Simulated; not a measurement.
CH6FNSSi (`CN[SiH](F)S`). Total charge 0; spin multiplicity 1.

Z-matrix (Å, degrees):
```
C
N 1 1.447
H 1 1.092 2 109.5
H 1 1.094 2 111.1 3 -118.4
H 1 1.096 2 112.9 3 119.9
Si 2 1.694 1 126.8 3 -21.1
H 2 1.008 1 114.5 3 174.3
S 6 2.121 2 111.1 1 48.8
F 6 1.597 2 104.3 1 171.4
H 6 1.482 2 118.2 1 -71.1
H 8 1.345 6 93.8 2 45.4
```

**Question.** List the harmonic frequencies (cm⁻¹, unscaled) at PBE0-D4/def2-TZVP. (An estimate is asked.)

**Answer.** Computed: 87, 117, 152, 214, 260, 301, 373, 397, 510, 688, 788, 823, 889, 906, 1104, 1148, 1168, 1414, 1461, 1491, 1518, 2231, 2706, 3022, 3080, 3123, 3625.

**Question.** Is this a minimum?

**Answer.** Yes, all 27 modes are real.

**Question.** Give the ideal-gas thermochemistry at 298.15 K and 1 bar (rigid rotor, harmonic oscillator; point group C1, symmetry number 1).

**Answer.** Zero-point energy 200.9 kJ/mol; H(298) − E = 223.6 kJ/mol; entropy 360.3 J/(mol·K), of which translation 167.6, rotation 115.2, vibration 77.5; G(298) − E = 116.2 kJ/mol. Modes under 100 cm⁻¹ are hindered rotations or soft bends, so the harmonic entropy is rough.

**Question.** And at 400, 500, 600, 800 and 1000 K?

**Answer.** 
| T (K) | H − E (kJ/mol) | S (J/mol/K) | G − E (kJ/mol) |
| --- | --- | --- | --- |
| 400 | 236.4 | 397.0 | 77.6 |
| 500 | 250.7 | 428.9 | 36.3 |
| 600 | 266.6 | 457.7 | -8.1 |
| 800 | 301.7 | 508.2 | -104.8 |
| 1000 | 340.5 | 551.3 | -210.9 |

Wall-clock times of runs on this molecule (11 atoms): PBE0-D4/def2-TZVP relaxation, 39 s; PBE0-D4/def2-TZVP vibrational analysis, 2.2 min. They ran on 4 threads of AMD EPYC 7B13. The hosts were shared, and the program was a development build.
